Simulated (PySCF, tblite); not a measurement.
Isomers of C5H7O2P. Level: GFN2-xTB in tblite, geometry and Hessian alike; calculated harmonic values, unscaled, isolated species. Against measured fundamentals such values can be off by several per cent, at times by over 20. One conformer each.

Electronic energies: PBE0/pcSseg-1 single points on the GFN2-xTB geometries (PySCF, gas phase).

| SMILES | electronic energy, lowest = 0 (kcal/mol) |
| --- | --- |
| COc1cpc(C)o1 | 2.5 |
| COc1ocpc1C | 5.6 |
| C=C[P@]1(=O)C=C1OC | 43.4 |
| C#C[P@](=O)(O)/C=C/C | 10.5 |
| C#C[P@](=O)(O)C(=C)C | 12.9 |
| COc1oc(C)cp1 | 0.0 |

Q: How do GFN2-xTB zero-point energies change the relative energies?

A: 
```csv
SMILES,ZPE (kcal/mol),of it from modes above 1550 cm⁻¹,electronic (kcal/mol),"with ZPE, lowest = 0 (kcal/mol)",lowest mode (cm⁻¹),rings
COc1oc(C)cp1,69.9,32.5,0.0,0.0,71,1
COc1cpc(C)o1,69.9,32.5,2.5,2.5,82,1
COc1ocpc1C,69.8,32.5,5.6,5.4,20,1
C#C[P@](=O)(O)/C=C/C,66.5,37.2,10.5,7.1,46,0
C#C[P@](=O)(O)C(=C)C,66.5,37.3,12.9,9.5,30,0
C=C[P@]1(=O)C=C1OC,67.2,35.3,43.4,40.7,30,1
```

The zero-point energies span 3.4 kcal/mol, from `C#C[P@](=O)(O)C(=C)C` to `COc1oc(C)cp1`. The order is unchanged.

Q: And how do the electronic energies of GFN2-xTB itself compare?

A: `COc1oc(C)cp1` 0.0; `COc1cpc(C)o1` 1.0; `COc1ocpc1C` 2.9; `C#C[P@](=O)(O)/C=C/C` 6.8; `C#C[P@](=O)(O)C(=C)C` 6.9; `C=C[P@]1(=O)C=C1OC` 48.8 kcal/mol, lowest = 0. Against the energies above, taken from the same isomer `COc1oc(C)cp1`, the largest difference is 6.0 kcal/mol.

Q: What do entropy and thermal enthalpy add at 298.15 K and 1 bar (rigid rotor, harmonic oscillator, one conformer each)?

A: 
```json
{"SMILES": "COc1oc(C)cp1", "point group": "Cs", "symmetry number": "1", "S (cal/(mol K))": "91.2", "H − H(0) (kcal/mol)": "5.99", "ZPE + H − H(0) − TS (kcal/mol)": "48.7"}
{"SMILES": "COc1cpc(C)o1", "point group": "Cs", "symmetry number": "1", "S (cal/(mol K))": "91.1", "H − H(0) (kcal/mol)": "6.00", "ZPE + H − H(0) − TS (kcal/mol)": "48.7"}
{"SMILES": "C#C[P@](=O)(O)/C=C/C", "point group": "C1", "symmetry number": "1", "S (cal/(mol K))": "100.6", "H − H(0) (kcal/mol)": "7.23", "ZPE + H − H(0) − TS (kcal/mol)": "43.8"}
{"SMILES": "C#C[P@](=O)(O)C(=C)C", "point group": "C1", "symmetry number": "1", "S (cal/(mol K))": "100.0", "H − H(0) (kcal/mol)": "7.16", "ZPE + H − H(0) − TS (kcal/mol)": "43.8"}
{"SMILES": "C=C[P@]1(=O)C=C1OC", "point group": "C1", "symmetry number": "1", "S (cal/(mol K))": "98.9", "H − H(0) (kcal/mol)": "6.76", "ZPE + H − H(0) − TS (kcal/mol)": "44.5"}
```

Not tabulated: `COc1ocpc1C` (lowest mode only 20 cm⁻¹).

Wall-clock times with 15 atoms in the input, where recorded: PBE0/pcSseg-1 NMR shielding in PySCF (6 runs), 24 to 72 s each. They ran on one thread of Arm Neoverse V1 (where recorded). Each time covers all that its run computed. Some hosts were shared, so the times are rough.
